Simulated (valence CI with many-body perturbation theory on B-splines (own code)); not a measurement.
**Cf LXVII: electric-dipole lines**

Computed by relativistic CI+MBPT: four valence electrons over a frozen Dirac-Fock core [Ar] 3d10, a basis of 11 s, 11 p, 10 d, 8 f, 5 g, 2 h functions for each j, with the one-electron correlation potential Σ1, the two-electron term Σ2, the three-electron term Σ3, Breit, model QED; selected CI, second order for the rest, scaled by the run's own slope (own B-spline code, finite nucleus).

The last digits are not significant, and no measured levels were compared; by estimate large intervals hold to a few tenths of a per cent, small ones and those within an open d or f shell to about a per cent. Among the levels kept, up to 570 cm⁻¹ of a level comes from second order outside the variational space, and about a tenth of that is noise between levels of different J, which matters for small intervals.

Lines 101 to 150 of 546 in falling wavelength, among levels below 1757.6 eV, chosen from the strongest by gf and those to the six lowest levels. Wavelengths and rates use the calculated energies. Electric multipoles are in the length gauge with retardation, E1 and E2 with the static RPA response of the core. Weak lines are less certain than strong ones. Lines between different terms over intervals too small for the method are left out, as are lines whose strength nearly cancels. The highest levels of a list are the least certain.

Levels are named by their leading jj configuration (3d3/2^4 stands for four electrons in 3d with j = 3/2), which in mixed levels can hold well under half, so a name can repeat and another be missing. Letters in brackets count levels of one name in rising energy.

| λ vac (Å) | Upper | Lower | A (s⁻¹) | log gf | Branch % |
| --- | --- | --- | --- | --- | --- |
| 42.92 | (4s^2 4p1/2 4f7/2) J=4 | (4s^2 4p1/2 4d5/2) J=3 | 4.30e+11 | 0.03 | 99.9 |
| 42.87 | (4s 4p1/2 4p3/2 4f7/2) J=4 [b] | (4s 4p1/2 4p3/2 4d5/2) J=3 [b] | 1.57e+11 | -0.41 | 9.7 |
| 42.74 | (4s^2 4p1/2 4f7/2) J=3 | (4s^2 4p1/2 4d5/2) J=2 | 5.16e+11 | 0.00 | 92.3 |
| 42.60 | (4s 4p1/2 4p3/2 4f7/2) J=3 [a] | (4s 4p1/2 4p3/2 4d5/2) J=2 [a] | 2.90e+11 | -0.26 | 10.8 |
| 42.48 | (4s 4p1/2 4p3/2 4f7/2) J=4 [c] | (4s 4p1/2 4p3/2 4d5/2) J=4 [c] | 6.84e+10 | -0.78 | 1.5 |
| 42.47 | (4s 4p1/2^2 4f7/2) J=4 | (4s 4p1/2^2 4d5/2) J=3 | 3.96e+11 | -0.02 | 80.2 |
| 42.44 | (4s 4p1/2 4p3/2 4f7/2) J=3 [b] | (4s 4p1/2 4p3/2 4d5/2) J=3 [b] | 1.18e+11 | -0.65 | 6.0 |
| 42.41 | (4s 4p1/2 4p3/2 4f7/2) J=5 [c] | (4s 4p1/2 4p3/2 4d5/2) J=4 [c] | 2.40e+11 | -0.15 | 4.9 |
| 42.29 | (4s^2 4p3/2 4f7/2) J=3 | (4s^2 4p3/2 4d5/2) J=2 | 4.57e+11 | -0.07 | 78.6 |
| 42.10 | (4s 4p1/2 4p3/2 4f7/2) J=4 [c] | (4s 4p1/2 4p3/2 4d5/2) J=3 [c] | 5.99e+10 | -0.84 | 1.3 |
| 42.05 | (4s 4p1/2 4p3/2 4f7/2) J=2 [b] | (4s 4p1/2 4p3/2 4d5/2) J=2 [b] | 2.45e+11 | -0.49 | 17.9 |
| 41.95 | (4s 4p1/2 4p3/2 4f7/2) J=3 [c] | (4s 4p1/2 4p3/2 4d5/2) J=3 [c] | 1.13e+11 | -0.68 | 1.9 |
| 41.80 | (4s 4p1/2 4p3/2 4f7/2) J=4 [d] | (4s 4p1/2 4p3/2 4d5/2) J=3 [c] | 4.25e+11 | 0.00 | 5.7 |
| 41.31 | (4s 4p1/2 4p3/2 4f7/2) J=6 | (4s 4p1/2 4p3/2 4d5/2) J=5 | 4.67e+11 | 0.19 | 91.5 |
| 41.17 | (4s 4p1/2 4p3/2 4f7/2) J=4 [c] | (4s 4p1/2 4p3/2 4d5/2) J=4 [b] | 6.97e+10 | -0.80 | 1.5 |
| 41.13 | (4s^2 4p3/2 4f7/2) J=5 | (4s^2 4p3/2 4d5/2) J=4 | 6.34e+11 | 0.25 | 99.8 |
| 41.10 | (4s 4p1/2 4p3/2 4f7/2) J=5 [c] | (4s 4p1/2 4p3/2 4d5/2) J=4 [b] | 2.46e+11 | -0.16 | 5.0 |
| 40.97 | (4s 4p1/2 4p3/2 4f7/2) J=5 [a] | (4s 4p1/2 4p3/2 4d5/2) J=4 [a] | 5.42e+11 | 0.18 | 70.2 |
| 40.97 | (4s 4p1/2 4p3/2 4f7/2) J=2 [a] | (4s 4p1/2 4p3/2 4d5/2) J=2 [a] | 1.52e+11 | -0.72 | 4.8 |
| 40.84 | (4s^2 4p3/2 4f7/2) J=4 | (4s^2 4p3/2 4d5/2) J=4 | 1.69e+11 | -0.42 | 11.1 |
| 40.73 | (4s 4p1/2 4p3/2 4f7/2) J=5 [b] | (4s 4p1/2 4p3/2 4d5/2) J=5 | 1.87e+11 | -0.29 | 27.3 |
| 40.68 | (4s^2 4p3/2 4f7/2) J=2 | (4s^2 4p3/2 4d5/2) J=2 | 2.80e+11 | -0.46 | 38.3 |
| 40.38 | (4s 4p1/2 4p3/2 4f7/2) J=4 [d] | (4s 4p1/2 4p3/2 4d5/2) J=3 [b] | 1.13e+11 | -0.60 | 1.5 |
| 40.10 | (4s 4p1/2 4p3/2 4f5/2) J=4 [c] | (4s 4p1/2 4p3/2 4d5/2) J=4 [a] | 1.20e+11 | -0.58 | 3.5 |
| 39.66 | (4s 4p1/2 4d5/2^2) J=2 [a] | (4s 4p1/2 4p3/2 4d5/2) J=1 [c] | 1.54e+11 | -0.74 | 6.3 |
| 39.06 | (4s 4p1/2 4d3/2 4d5/2) J=4 [b] | (4s 4p1/2 4p3/2 4d3/2) J=3 [c] | 9.27e+10 | -0.72 | 6.8 |
| 38.85 | (4s 4p1/2 4d3/2 4d5/2) J=3 [d] | (4s 4p1/2 4p3/2 4d3/2) J=2 [d] | 1.21e+11 | -0.72 | 1.1 |
| 38.69 | (4s 4p1/2 4p3/2 4d5/2) J=2 [b] | (4s 4p1/2 4p3/2^2) J=2 [b] | 2.77e+11 | -0.51 | 6.1 |
| 38.67 | (4s 4p1/2 4d5/2^2) J=4 [a] | (4s 4p1/2 4p3/2 4d5/2) J=3 [c] | 3.95e+11 | -0.10 | 13.4 |
| 38.66 | (4s 4p1/2 4d5/2^2) J=3 [a] | (4s 4p1/2 4p3/2 4d5/2) J=2 [c] | 4.57e+11 | -0.14 | 18.8 |
| 38.65 | (4s 4p1/2 4d3/2 4d5/2) J=3 [b] | (4s 4p1/2 4p3/2 4d3/2) J=3 [c] | 1.37e+11 | -0.67 | 7.8 |
| 38.56 | (4s 4p1/2 4d5/2^2) J=2 [a] | (4s 4p1/2 4p3/2 4d5/2) J=1 [b] | 2.52e+11 | -0.55 | 10.2 |
| 38.48 | (4s 4p1/2 4d3/2 4d5/2) J=4 [b] | (4s 4p1/2 4p3/2 4d3/2) J=3 [b] | 1.25e+11 | -0.60 | 9.2 |
| 38.40 | (4s 4p1/2 4d3/2 4d5/2) J=4 [a] | (4s 4p1/2 4p3/2 4d3/2) J=4 | 8.54e+10 | -0.77 | 12.0 |
| 38.12 | (4s 4p1/2 4d5/2^2) J=1 [a] | (4s 4p1/2 4p3/2 4d5/2) J=2 [d] | 2.89e+11 | -0.72 | 10.4 |
| 38.01 | (4s 4p1/2 4d5/2^2) J=4 [b] | (4s 4p1/2 4p3/2 4d5/2) J=3 [d] | 1.62e+12 | 0.50 | 55.8 |
| 38.00 | (4s 4p1/2 4d5/2^2) J=3 [b] | (4s 4p1/2 4p3/2 4d5/2) J=2 [d] | 1.85e+12 | 0.45 | 53.8 |
| 38.00 | (4s 4p1/2 4d5/2^2) J=2 [b] | (4s 4p1/2 4p3/2 4d5/2) J=3 [d] | 2.52e+11 | -0.56 | 8.0 |
| 37.95 | (4s 4p1/2 4d3/2 4d5/2) J=2 [e] | (4s 4p1/2 4p3/2 4d3/2) J=2 [d] | 1.99e+11 | -0.67 | 2.5 |
| 37.92 | (4s 4p1/2 4d5/2^2) J=5 | (4s 4p1/2 4p3/2 4d5/2) J=4 [c] | 9.09e+11 | 0.33 | 39.9 |
| 37.81 | (4s 4p1/2 4d5/2^2) J=2 [b] | (4s 4p1/2 4p3/2 4d5/2) J=2 [c] | 4.55e+11 | -0.31 | 14.5 |
| 37.69 | (4s 4p1/2 4d5/2^2) J=3 [b] | (4s 4p1/2 4p3/2 4d5/2) J=3 [d] | 2.44e+11 | -0.44 | 7.1 |
| 37.62 | (4s^2 4d5/2^2) J=2 | (4s^2 4p3/2 4d5/2) J=1 | 8.31e+11 | -0.05 | 33.5 |
| 37.59 | (4s 4p1/2 4d3/2 4d5/2) J=2 [e] | (4s 4p1/2 4p3/2 4d3/2) J=1 [d] | 1.57e+11 | -0.78 | 2.0 |
| 37.58 | (4s 4p1/2 4d5/2^2) J=2 [b] | (4s 4p1/2 4p3/2 4d5/2) J=1 [c] | 2.58e+11 | -0.56 | 8.2 |
| 37.56 | (4s 4p1/2 4d3/2 4d5/2) J=1 [b] | (4s 4p1/2 4p3/2 4d3/2) J=1 [c] | 3.02e+11 | -0.72 | 16.7 |
| 37.56 | (4s^2 4d3/2 4d5/2) J=3 | (4s^2 4p3/2 4d3/2) J=3 | 2.76e+11 | -0.39 | 3.5 |
| 37.54 | (4s 4p1/2 4d3/2 4d5/2) J=3 [b] | (4s 4p1/2 4p3/2 4d3/2) J=2 [b] | 2.42e+11 | -0.45 | 13.9 |
| 37.52 | (4s 4p1/2 4d5/2^2) J=1 [a] | (4s 4p1/2 4p3/2 4d5/2) J=0 | 3.77e+11 | -0.62 | 13.5 |
| 37.51 | (4s 4p1/2 4d3/2 4d5/2) J=1 [c] | (4s 4p1/2 4p3/2 4d3/2) J=0 [b] | 2.51e+11 | -0.80 | 2.0 |

The run behind this needed 4.4 min of wall time on one thread of Arm Neoverse N1. The host was shared, so the time is rough.
